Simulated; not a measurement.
Reaction (formal exchange of groups at a B–C bond): `C=CBCI` + `CB(F)I` → `C=CBB(C)F` + `ICI`

Isolated molecules relaxed with PBE0-D4/def2-TZVP; ΔE leaves out vibrations. CBS: MP2 limit from def2 TZ/QZ plus the TZ coupled-cluster correction, frozen cores. DFT in def2-TZVPP. def2 core potentials past Kr. For I outer-core shells are correlated without core-valence functions, which leaves a few kJ/mol of doubt a bond. One conformer a species, not always the lowest. Close contacts that the SMILES don't draw, and that count in the energies: I···B 2.67 Å in `C=CBCI`.

Q: Is it downhill or uphill in electronic energy at CCSD(T)/CBS, and by how much? (Best estimate.)

A: The calculation gave: Uphill: ΔE = +43.2 kcal/mol.

Q: What do these levels give: r2SCAN-D4, PBE0-D4, ωB97X-V, PBE, r2SCAN, PBE0, HF/def2-TZVPP, SCS-MP2/def2-TZVPP, CCSD/def2-TZVPP, CCSD(T)/def2-TZVPP, SCS-MP2/def2-QZVPP, MP2/CBS(def2)? (Best estimate.)

A: The calculation gave: r2SCAN-D4 45.4, PBE0-D4 44.1, ωB97X-V 41.8, PBE 42.5, r2SCAN 45.2, PBE0 43.5, HF/def2-TZVPP 41.5, SCS-MP2/def2-TZVPP 43.6, CCSD/def2-TZVPP 43.2, CCSD(T)/def2-TZVPP 44.0, SCS-MP2/def2-QZVPP 43.2, MP2/CBS(def2) 45.6 kcal/mol.

Largest T1 diagnostic among the species: 0.012.

From PBE to PBE0 (25 % exact exchange), in def2-TZVPP and without D4, ΔE moves by +1.0 kcal/mol. In def2-TZVPP, CCSD(T) changes the Hartree–Fock value by +2.5 kcal/mol (the triples alone add +0.7 kcal/mol) and MP2 changes it by +4.9 kcal/mol. The D4 term adds +1.1 kcal/mol with B3LYP and +0.6 kcal/mol with PBE0; it sums over pairs of atoms, weighted by their polarisabilities, and B3LYP, whose exchange is more repulsive, gets the larger term.

B3LYP here is the variant with VWN-RPA as its local correlation; programs differ in this.

Wall times of runs on species here (5 to 13 atoms): PBE0-D4/def2-TZVPP single point (4 runs), 2.3 to 3.2 s each; wB97X-V/def2-TZVPP single point (4 runs), 5.5 to 9 s each; PBE0-D4/def2-TZVP relaxation (4 runs), 25 s to 2.2 min each; PBE0-D4/def2-TZVP vibrational analysis (3 runs), 44 s to 2.4 min each. They ran on 2 to 4 threads of Arm Neoverse V1 or Intel Xeon Platinum 8488C (where recorded). Some hosts were shared, so the times are rough. The program was a development build.
